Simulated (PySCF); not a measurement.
**Radial density of Th(83+) (thorium, charge +83)**

UHF, [He] 2s2 2p3, high-spin 4S determinant. All numbers are calculated (PySCF 2.14, the spin-free X2C one-electron Hamiltonian (Gaussian nucleus), in an uncontracted even-tempered set (18 s from 71 bohr⁻², ratio 2.2; 13 p from 93 bohr⁻², ratio 2.2; 5 d from 340 bohr⁻², ratio 2.4; 5 f from 510 bohr⁻², ratio 2.4; 4 g from 760 bohr⁻², ratio 2.4)).

```
r (bohr)  4πr²ρ (e/bohr)  4πr²(ρα − ρβ)
  0.0120           110.2         9.3179
  0.0201           73.83        27.3124
  0.0339           83.10        50.8868
  0.0570           77.56        42.8643
  0.0958           17.25         9.2750
   0.161          0.3382         0.1992
   0.271       0.0001397         0.0001
```

Densities and radii are taken from the X2C orbitals without a picture-change correction, which distorts them close to the nucleus.

Spin-orbit coupling, which splits the p, d and f shells strongly at this Z, is absent. Spin-orbit coupling is strong in this species (close to jj coupling), so the high-spin LS determinant is a model state, not a physical level.
